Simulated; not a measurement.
Species: U86+. Configuration: [He] 2s2 2p2 (the NIST ground configuration).

All-electron calculation, non-relativistic Kohn-Sham, TPSS, spin-polarised, spherical densities, point nucleus; open shells are filled with parallel spins first (spin-orbit coupling, left out, can overturn this in heavy ions); meta-GGA in the generalised Kohn-Sham scheme; relativity is left out, which matters for an element this heavy. Program: a radial shooting solver on a logarithmic mesh with Libxc functionals.

Energy parts (eV):
| part | energy |
|---|---|
| total | -337400.94 |
| kinetic | 337395.72 |
| electron-nucleus | -682787.46 |
| Hartree | 10737.91 |
| exchange-correlation | -2747.11 |

Orbitals (lengths in bohr, moments of r in powers of bohr; r(max) is where P^2 peaks):
| orbital | occ. | eigenvalue (eV) | r(max) | <r> |
|---|---|---|---|---|
| 1s up | 1 | -110928.5 | 0.01091 | 0.01640 |
| 1s down | 1 | -110876.0 | 0.01090 | 0.01639 |
| 2s up | 1 | -26594.23 | 0.05794 | 0.06669 |
| 2s down | 1 | -26511.63 | 0.05802 | 0.06680 |
| 2p up | 2 | -26308.04 | 0.04464 | 0.05599 |
| 2p down | 0 | -26197.95 | 0.04472 | 0.05611 |

The highest occupied level is 2p up at -26308 eV. For comparison, the ionisation energy in NIST's Atomic Spectra Database is 31060 eV (theoretical). In exact Kohn-Sham theory the highest level is minus the ionisation energy; the functional's error, spin-orbit coupling or QED terms that a run lacks, the filling of open shells and the uncertainty of a tabulated value can all part the two. The electron density at the nucleus is 5.5e+05 e/bohr^3. Virial ratio -V/T = 2.00002.

Time and hardware: the run behind this took 0.05 s on one thread (processor not recorded).
